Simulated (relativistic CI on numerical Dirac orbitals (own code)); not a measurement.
## Calculated levels, Ts72+

Calculated at this level of theory: Dirac-Coulomb-Breit CI, separate exchange-only KLI orbitals for each configuration, a model potential for QED, unscaled Slater integrals (own radial code, finite nucleus).

Configuration list (outside the closed core [Ar] 3d10): 4s²4p⁶4d⁹, 4s²4p⁶4d⁸4f, 4s²4p⁵4d¹⁰, 4s²4p⁵4d⁹4f, 4s4p⁶4d¹⁰, 4s²4p⁶4d⁸5s, 4s4p⁶4d⁹4f, 4s²4p⁶4d⁷4f5s, 4s²4p⁶4d⁸5p, 4s²4p⁶4d⁸5d, 4s²4p⁵4d⁹5s, 4s²4p⁶4d⁷5s5p, 4s²4p⁶4d⁸5f, 4s4p⁶4d⁸4f5s, 4s²4p⁵4d⁹5d, 4s²4p⁶4d⁸6p, 4p⁶4d¹⁰4f, 4s²4p⁶4d⁸6f, 4s²4p⁵4d⁹5g, 4s4p⁶4d⁹5p, 4s²4p⁵4d⁹6s, 4s²4p⁶4d⁸7p, 4s²4p⁶4d⁸7f, 4s²4p⁶4d⁷5s², 4s²4p⁶4d⁶4f5s², 4s²4p⁵4d⁷4f5s², 4s4p⁶4d⁷4f5s², 4p⁶4d¹⁰5s, 4p⁵4d¹⁰4f5s. Double excitations out of closed p, d and f shells are left out; levels of such configurations are missing from the list, as are those of other unlisted configurations, and high levels can miss mixing partners.

The lowest level is 4s²4p⁶4d⁹ ²D5/2, with 100 % of that term; Hund's rules for 4s²4p⁶4d⁹ give ²D with J = 5/2, in agreement.

| No. | Configuration | Term | J | E (eV) | % | jj configuration (%) |
| --- | --- | --- | --- | --- | --- | --- |
| 1 | 4s²4p⁶4d⁹ | ²D | 5/2 | 0.000 | 100 | 4d5/2^5 (100) |
| 2 | 4s²4p⁶4d⁹ | ²D | 3/2 | 188.814 | 100 | 4d3/2^3 4d5/2^6 (100) |
| 3 | 4d⁸(1D)4f | ²F° | 5/2 | 399.177 | 29 | 4d5/2^4 4f5/2 (100) |
| 4 | 4d⁸(3F)4f | ⁴P° | 3/2 | 402.578 | 35 | 4d5/2^4 4f5/2 (99) |
| 5 | 4d⁸(3F)4f | ⁴F° | 7/2 | 403.972 | 35 | 4d5/2^4 4f5/2 (98) |
| 6 | 4d⁸(3F)4f | ²I° | 13/2 | 406.214 | 46 | 4d5/2^4 4f5/2 (100) |
| 7 | 4d⁸(3F)4f | ⁴G° | 9/2 | 409.009 | 31 | 4d5/2^4 4f5/2 (99) |
| 8 | 4d⁸(1D)4f | ²F° | 5/2 | 410.525 | 38 | 4d5/2^4 4f5/2 (98) |
| 9 | 4d⁸(3F)4f | ⁴H° | 11/2 | 411.522 | 34 | 4d5/2^4 4f5/2 (99) |
| 10 | 4d⁸(1D)4f | ²G° | 7/2 | 416.122 | 34 | 4d5/2^4 4f5/2 (99) |
| 11 | 4d⁸(1D)4f | ²D° | 3/2 | 417.494 | 47 | 4d5/2^4 4f5/2 (99) |
| 12 | 4d⁸(1D)4f | ²H° | 9/2 | 420.703 | 36 | 4d5/2^4 4f5/2 (100) |
| 13 | 4d⁸(1D)4f | ²P° | 1/2 | 421.821 | 50 | 4d5/2^4 4f5/2 (100) |
| 14 | 4d⁸(1S)4f | ²F° | 5/2 | 435.466 | 56 | 4d5/2^4 4f5/2 (99) |
| 15 | 4d⁸(3F)4f | ⁴I° | 15/2 | 462.223 | 82 | 4d5/2^4 4f7/2 (100) |
| 16 | 4d⁸(3F)4f | ²P° | 1/2 | 463.741 | 46 | 4d5/2^4 4f7/2 (100) |
| 17 | 4d⁸(3F)4f | ²G° | 9/2 | 464.331 | 54 | 4d5/2^4 4f7/2 (99) |
| 18 | 4d⁸(3F)4f | ⁴H° | 13/2 | 467.043 | 67 | 4d5/2^4 4f7/2 (100) |
| 19 | 4d⁸(3F)4f | ²F° | 7/2 | 471.129 | 50 | 4d5/2^4 4f7/2 (99) |
| 20 | 4d⁸(1D)4f | ²H° | 11/2 | 471.304 | 47 | 4d5/2^4 4f7/2 (99) |
| 21 | 4d⁸(1D)4f | ²P° | 3/2 | 478.046 | 40 | 4d5/2^4 4f7/2 (93) |
| 22 | 4d⁸(1D)4f | ²G° | 9/2 | 479.208 | 47 | 4d5/2^4 4f7/2 (100) |
| 23 | 4d⁸(1D)4f | ²D° | 5/2 | 483.153 | 49 | 4d5/2^4 4f7/2 (99) |
| 24 | 4d⁸(3F)4f | ⁴G° | 11/2 | 483.625 | 50 | 4d5/2^4 4f7/2 (100) |
| 25 | 4s²4p⁶4d⁸4f | ²D° | 3/2 | 488.666 | 38 | 4d5/2^4 4f7/2 (97) |
| 26 | 4d⁸(1S)4f | ²F° | 7/2 | 497.177 | 54 | 4d5/2^4 4f7/2 (100) |
| 27 | 4d⁸(3F)4f | ²D° | 5/2 | 501.832 | 29 | 4d5/2^4 4f7/2 (89) |
| 28 | 4d⁸(1D)4f | ²F° | 7/2 | 502.543 | 34 | 4d5/2^4 4f7/2 (87) |
| 29 | 4s²4p⁵4d¹⁰ | ²P° | 3/2 | 557.505 | 70 | 4p3/2^3 (70) |
| 30 | 4d⁸(3P)4f | ⁴F° | 3/2 | 583.847 | 73 | 4d3/2^3 4d5/2^5 4f5/2 (98) |

Energies count from the lowest computed level; ° marks odd parity. Percentages are summed over parent terms; the parents shown are those of the largest component, closed shells are left out there. Filled j subshells are mostly left out of the jj labels.

The mean weight of the leading LS term, summed over parents, in these 30 levels is 50 %, and that of the leading jj configuration (from the same eigenvectors) 97 %, so jj coupling describes them better and the LS labels are nominal.

At this charge energies of transitions that change n are usually good to better than 1 %, and those within a shell (Δn = 0) to a few per cent.

LS names give the leading component of a level, which can be under half, so a name can repeat, a term be missing and a line seem to break the LS rules.

Run time: the run behind this took 3.9 s of wall time on one thread of AMD EPYC 7B13 (Zen 3). The host was shared with other jobs, which can slow a run.
